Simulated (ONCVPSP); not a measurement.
# Logarithmic derivatives: potassium, ONCV

* Element: potassium (K)
* Generator: ONCVPSP 4.0.1
* Type: optimised norm-conserving Vanderbilt (ONCV)
* Functional: PBEsol
* Relativity: fully relativistic
* Frozen core: [Ne]
* Valence charge: 9
* Reference configuration: 3s2 3p6 4s1
* Partial waves: 3s+4s: rc 2.55 bohr, ncon 4, nbas 9, qcut 4.9 1/bohr, 2 projectors; 3p: rc 2.10 bohr, ncon 4, nbas 8, qcut 7.8 1/bohr, 1 projector; d scattering state at 0.15 Ha: rc 1.90 bohr, ncon 4, nbas 8, qcut 5.1 1/bohr, 2 projectors, debl 1.1 Ha
* Local potential: polynomial inside 1.85 bohr (lpopt 5, dvloc0 0 Ha)
* Core correction: Teter function, fcfact 2.5, rcfact 1.35

Open shells are filled in proportion to 2j + 1.

The phase is arctan(r·R′/R) of the radial function R(r), unwrapped; energies in Ha, scanned from -3 to 5 Ha. A pole is an energy at which the radial function vanishes at the test radius. The pseudo phase is shifted by a multiple of π to meet the all-electron one at the reference energy, and phase errors are pseudo minus all-electron; the curves can meet again beyond the range given. Levels narrower than the energy grid can be missing from the lists of poles.

Q: For each channel, where are the poles, and over which energies does the pseudopotential scatter like the atom?

A:

| channel | radius (bohr) | reference energy (Ha) | poles, all-electron | poles, pseudo | unbroken range about the reference energy with phases within 0.05 rad | phase error 1 Ha above the reference energy (rad) |
| --- | --- | --- | --- | --- | --- | --- |
| s | 2.59 | -0.08 | -1.23, 1.97 | -1.23, 1.94 | below 3.0 | -0.001 |
| p3/2 | 2.13 | -0.69 | -0.32, 4.27 | -0.32, 4.13 | below 1.2 | -0.002 |
| p1/2 | 2.13 | -0.70 | -0.34, 4.24 | -0.34, 4.12 | below 1.3 | -0.002 |
| d5/2 | 1.93 | 0.15 | 0.96 | 0.96 | the whole range | +0.000 |
| d3/2 | 1.93 | 0.15 | 0.95 | 0.95 | the whole range | +0.000 |

Phases in the p1/2 channel:

```tsv
E (Ha)	all-electron	pseudo
-2.98	1.299	1.299
-2.54	1.258	1.258
-2.10	1.192	1.191
-1.66	1.054	1.054
-1.22	0.567	0.566
-0.78	-1.084	-1.084
-0.34	-1.571	-1.571
0.10	-1.761	-1.762
0.54	-1.952	-1.957
0.98	-2.337	-2.356
1.42	-3.363	-3.416
1.86	-4.149	-4.174
2.30	-4.414	-4.427
2.74	-4.535	-4.545
3.18	-4.607	-4.615
3.62	-4.657	-4.666
4.06	-4.697	-4.707
4.50	-4.733	-4.745
4.94	-4.770	-4.786
```

Timing: the ONCVPSP run behind this took 5.5 s of wall time on one thread (processor not recorded).
